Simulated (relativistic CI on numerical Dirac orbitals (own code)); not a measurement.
Og XCIX: q coefficients and field-shift factors

Computed by Dirac-Coulomb-Breit CI, separate exchange-only KLI orbitals for each configuration, derivatives by finite differences, unscaled Slater integrals, QED left out (own radial code, finite nucleus).

Configurations in the expansion (outside the closed core [Ne]): 3s²3p⁶3d², 3s²3p⁵3d³, 3s²3p⁴3d⁴, 3s3p⁶3d³, 3s²3p⁶3d4s, 3s3p⁵3d⁴, 3s²3p⁶3d4p, 3s²3p⁶4s². Levels of other configurations are missing.

With x = (α/α₀)² − 1 an excitation energy changes as ω = ω₀ + qx; K = 2q/ω₀ is the relative enhancement. Terms are leading LS components, so labels can repeat. The field-shift factor is F = δν/δ⟨r²⟩ for the transition from the lowest level.

Lowest level 3s²3p⁶3d² ³F2.

```
         Level  ω₀ (cm⁻¹)   q (cm⁻¹)  F (GHz/fm²)
 3s²3p⁶3d² ³P0     384269      72230         42.9
3s²3p⁵3d³ ³D°2    4263072     595200         1780
3s²3p⁵3d³ ³P°1    4385184     626000         1800
3s²3p⁵3d³ ³F°3    4393964     574900         1800
3s²3p⁵3d³ ³P°0    4413585     637400         1780
 3s²3p⁶3d² ³F3    5229827  5.573e+06         2320
 3s²3p⁶3d² ³P2    5382301  5.583e+06         2320
 3s²3p⁶3d² ¹G4    5418610  5.546e+06         2330
 3s²3p⁶3d² ³P1    5483202  5.628e+06         2330
 3s²3p⁴3d⁴ ³P2    8649302  1.221e+06         3720
 3s²3p⁴3d⁴ ³P0    8963512  1.262e+06         3780
3s²3p⁵3d³ ⁵F°3    9336069  6.133e+06         4120
3s²3p⁵3d³ ⁵G°4    9406044  6.106e+06         4140
3s²3p⁵3d³ ³P°2    9442364   6.14e+06         4110
3s²3p⁵3d³ ³H°6    9465281  6.012e+06         4160
3s²3p⁵3d³ ³G°5    9496227  6.052e+06         4150
3s²3p⁵3d³ ⁵D°2    9511273   6.15e+06         4120
3s²3p⁵3d³ ⁵D°1    9517795  6.161e+06         4070
3s²3p⁵3d³ ³H°4    9532250   6.09e+06         4090
3s²3p⁵3d³ ³G°3    9536877  6.115e+06         4100
3s²3p⁵3d³ ⁵D°0    9551309  6.156e+06         4080
3s²3p⁵3d³ ³G°4    9621993  6.094e+06         4120
3s²3p⁵3d³ ³D°2    9670119  6.141e+06         4110
```

At this charge energies of transitions that change n are usually good to better than 1 %, and those within a shell (Δn = 0) to a few per cent.

**Question.** Which transition from the lowest level has the largest |K|?

**Answer.** 3s²3p⁶3d² ³F3 at 5229827 cm⁻¹, K = 2.13.
